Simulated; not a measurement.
Reactions of CH4BrInO, SMILES `[CH3][In]([OH])[Br]`.

Isolated molecules relaxed with PBE0-D4/def2-TZVP; ΔE leaves out vibrations. CCSD(T)/CBS is the MP2 limit (def2-TZVPP, def2-QZVPP) plus CCSD(T) − MP2 in def2-TZVPP, frozen cores. This one scheme is used for every species, atoms too. Open shells (•) are unrestricted, without spin–orbit coupling. Spin–orbit coupling would lower the free atoms: clearly for Br. def2 core potentials past Kr. For Br, In, Sb outer-core shells are correlated without core-valence functions, so the limit isn't a true one: a few kJ/mol of doubt a bond, and 10 to 20 or more in all where bonds break to atoms. Scalar relativity is left out up to krypton. Each species was taken in one conformer, which may not be the lowest.

```tsv
reaction	CCSD(T)/CBS(def2) (eV)
`[CH3][In]([OH])[Br]` + HCl → `[OH][In]([Cl])[Br]` + CH₄	-1.17
`[CH3][In]([OH])[Br]` + HCl → `[CH3][In]([Cl])[Br]` + H₂O	-0.88
`[CH3][In]([OH])[Br]` + NH₃ → `[CH3][In]([NH2])[OH]` + HBr	?
`[CH3][In]([OH])[Br]` + HBr → `[OH][In]([Br])[Br]` + CH₄	-1.39
`[CH3][In]([OH])[Br]` + `C[O][SbH][SiH3]` → `[OH][InH][Br]` + `CC[O][SbH][SiH3]`	?
`[CH3][In]([OH])[Br]` + `C[CH2][Al]([Cl])[Cl]` → `[CH3][In]([OH])[Cl]` + `C[CH2][Al]([Cl])[Br]`	?
`[CH3][In]([OH])[Br]` → `[CH3]`• + `[OH][In][Br]`•	2.98
`[CH3][In]([OH])[Br]` + HBr → `[CH3][In]([Br])[Br]` + H₂O	-1.09
`[CH3][In]([OH])[Br]` + dimethylamine → `C[N](C)[In]([CH3])[Br]` + H₂O	0.15
`[CH3][In]([OH])[Br]` → Br• + `[CH3][In][OH]`•	3.94
```

(1) Fill in the missing values. (Estimate.)

Largest T1 diagnostic: 0.019, for `[CH3][In][OH]`•.

## Answers

(1) The program gave: `[CH3][In]([OH])[Br]` + NH₃ → `[CH3][In]([NH2])[OH]` + HBr: +1.43 eV; `[CH3][In]([OH])[Br]` + `C[O][SbH][SiH3]` → `[OH][InH][Br]` + `CC[O][SbH][SiH3]`: +0.29 eV; `[CH3][In]([OH])[Br]` + `C[CH2][Al]([Cl])[Cl]` → `[CH3][In]([OH])[Cl]` + `C[CH2][Al]([Cl])[Br]`: +0.26 eV.

Wall times of runs on species here (2 to 15 atoms): PBE0-D4/def2-TZVPP single point (22 runs), 0.2 to 13 s each on 2 to 4 threads, plus one NVIDIA H100 GPU for 2 of the runs; PBE0-D4/def2-TZVP vibrational analysis (20 runs), 0.8 s to 5.9 min each on 2 to 4 threads, plus one NVIDIA H100 GPU for one of the runs. They ran on various AMD EPYC, Arm Neoverse and Intel Xeon processors (where recorded). Some hosts and some GPUs were shared, so the times are rough. The program was a development build.
